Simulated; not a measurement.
Reaction (cleavage of the B–Si bond): `B[SiH](F)CC` + `BN` → `BNB` + `CC[SiH2]F`

Calculated with an electronic-structure code (gas phase, PBE0-D4/def2-TZVP geometries, no zero-point term in ΔE). CCSD(T)/CBS adds triple-zeta CCSD(T) − MP2 to the extrapolated MP2 energy (def2 sets, frozen cores). This one scheme is used for every species. Functionals use def2-TZVPP. B3LYP here is the variant with VWN-RPA as its local correlation; programs differ in this. Each species was taken in one conformer, which may not be the lowest.

```csv
level,ΔE (kJ/mol)
r2SCAN-D4,-126.5
B3LYP-D4,-130.1
ωB97X-V,-127.9
ωB97M-V,-133.0
SCS-MP2/def2-TZVPP,-138.5
CCSD(T)/def2-TZVPP,-130.9
HF/CBS(def2),-143.7
MP2/CBS(def2),-138.7
```

Question: What does CCSD(T)/CBS give? (An estimate is asked.)

Answer: The calculation gave: -130.5 kJ/mol. The listed levels differ from it by 4.0, 0.4, 2.6, -2.5, -8.0, -0.4, -13.2, -8.2 kJ/mol.

Largest T1 diagnostic among the species: 0.012.

In def2-TZVPP, CCSD(T) changes the Hartree–Fock value by +11.9 kJ/mol (the triples alone add +0.5 kJ/mol) and MP2 changes it by +3.7 kJ/mol. From PBE to PBE0 (25 % exact exchange), in def2-TZVPP and without D4, ΔE moves by −5.2 kJ/mol.

CCSD(T)/CBS has its own doubt, a few kJ/mol and more with outer-core shells, so smaller differences from it don't rank the levels.

Wall times of runs on species here (6 to 13 atoms): PBE0-D4/def2-TZVPP single point (4 runs), 0.65 to 3 s each on 2 to 4 threads; PBE0-D4/def2-TZVP vibrational analysis (3 runs), 9 s to 1.7 min each on 2 threads, plus one NVIDIA H100 GPU for one of the runs. They ran on AMD EPYC 7R13 or Arm Neoverse V2 (where recorded). Some hosts and some GPUs were shared with other jobs. The program was a development build.
